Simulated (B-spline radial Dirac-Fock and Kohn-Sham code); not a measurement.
ΔSCF core binding energies without Breit or QED terms, calculated with a radial finite-basis atomic code.

A sound run for neutral actinium, [Rn] 6d1 7s2: The ground state converged in 11 iterations, with total energy -25762.25167 Ha, virial ratio 1.83176 and highest orbital energy -4.69 eV. ΔSCF binding energies: K (1s) 107414.1 eV, L3 (2p3/2) 15929.2 eV, M5 (3d5/2) 3233.0 eV.

A second run, with one unsound setting: The ground state converged in 16 iterations, with total energy -340.64361 Ha, virial ratio 29.81500 and highest orbital energy -0.50 eV. ΔSCF binding energies: K (1s) 20.28 eV, L3 (2p3/2) 19.62 eV, M5 (3d5/2) 18.30 eV.

```
iter   energy (Ha)        error
   1     -197.69404036  1.19e+00
   2     -119.22389557  1.80e+00
   3     -331.05631140  2.21e-01
   4     -336.94753716  1.32e-01
   5     -334.59001320  1.90e-01
   6     -339.54259913  5.25e-02
   7     -339.74413011  1.01e-01
   8     -340.61851839  9.24e-03
   9     -340.63805656  3.77e-03
  16     -340.64360656  5.09e-07
```

Question: Which fault fits the second run best?
A. functional not served
B. too few iterations
C. unbound anion
D. nuclear radius in wrong units

Answer: D. The input had radius_factor = 100000.0: radius_factor inflates the nucleus far beyond its size, which weakens the binding of the inner electrons.
